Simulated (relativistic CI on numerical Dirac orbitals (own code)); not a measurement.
Calculated at this level of theory: Dirac-Coulomb-Breit CI, KLI orbitals optimised for each configuration, QED by a radiative potential, unscaled Slater integrals (own radial code, finite nucleus).

Configurations in the expansion (outside the closed core [Kr] 4d10): 4f14 5s2 5p6 5d8, 4f14 5s2 5p6 5d7 5f, 4f14 5s2 5p5 5d9, 4f14 5s2 5p6 5d7 6s, 4f14 5s2 5p6 5d7 5g, 4f14 5s 5p6 5d9, 4f14 5s2 5p5 5d8 5f, 4f14 5s2 5p6 5d7 6p, 4f14 5s2 5p6 5d6 5f 6s, 4f14 5s2 5p6 5d6 6s 6p, 4f14 5s2 5p5 5d8 5g, 4f14 5s 5p6 5d8 5f, 4f14 5s2 5p6 5d7 6d, 4f14 5s2 5p5 5d8 6s, 4f14 5s2 5p6 5d7 6f, 4f14 5s2 5p6 5d7 7p, 4f14 5s2 5p5 5d8 6d, 4f13 5s2 5p6 5d9, 4f14 5p6 5d9 5f, 4f14 5s2 5p6 5d6 6s2, 4f14 5s2 5p6 5d5 5f 6s2, 4f14 5s2 5p6 5d5 5g 6s2, 4f14 5s2 5p5 5d6 5f 6s2, 4f14 5p6 5d10, 4f14 5p5 5d10 5f, 4f14 5p6 5d9 6s, 4f14 5p5 5d10 6s, 4f14 5p5 5d9 5f 6s. Double excitations out of closed p, d and f shells are left out; levels of such configurations are missing from the list, as are those of other unlisted configurations, and high levels can miss mixing partners. These lack a partner that the ground configuration has and come out too high: 4f14 5s2 5p5 5d8 5g, 4f14 5s2 5p5 5d8 6d.

At this charge energies of transitions that change n are usually good to better than 1 %, and those within a shell (Δn = 0) to a few per cent. Terms inside the open d or f shell come out 10 to 20 % too wide with unscaled integrals.

Outline of the computed level scheme of Md XXVI. Lowest level of each configuration: 4f14 5s2 5p6 5d8 3F_4 at 0.000 eV; 4f14 5s2 5p5 5d9 1D°_2 at 147.158 eV; 4f14 5s2 5p6 5d7 5f 3G°_4 at 151.600 eV; 4f14 5s2 5p6 5d7 6s 5F_5 at 157.758 eV.

Some strong electric-dipole decays among the lowest 45 levels: 4f14 5s2 5p6 5d7 5f 3H°_5 → 4f14 5s2 5p6 5d8 3F_4 (1.4e+11 s⁻¹); 4f14 5s2 5p6 5d7 5f 3D°_3 → 4f14 5s2 5p6 5d8 3F_4 (8.6e+10 s⁻¹); 4f14 5s2 5p6 5d7 5f 3F°_4 → 4f14 5s2 5p6 5d8 3F_4 (7.0e+10 s⁻¹); 4f14 5s2 5p6 5d7 5f 3D°_2 → 4f14 5s2 5p6 5d8 1D_2 (1.3e+10 s⁻¹); 4f14 5s2 5p5 5d9 3D°_3 → 4f14 5s2 5p6 5d8 3F_4 (1.2e+10 s⁻¹); 4f14 5s2 5p5 5d9 1D°_2 → 4f14 5s2 5p6 5d8 1D_2 (1.1e+10 s⁻¹).

LS names give the leading component of a level, which can be under half, so a name can repeat, a term be missing and a line seem to break the LS rules.

The calculation behind this took 12 s (wall time) on one thread of Intel Xeon Platinum 8259CL (Skylake/Cascade Lake). The host was shared with other jobs.
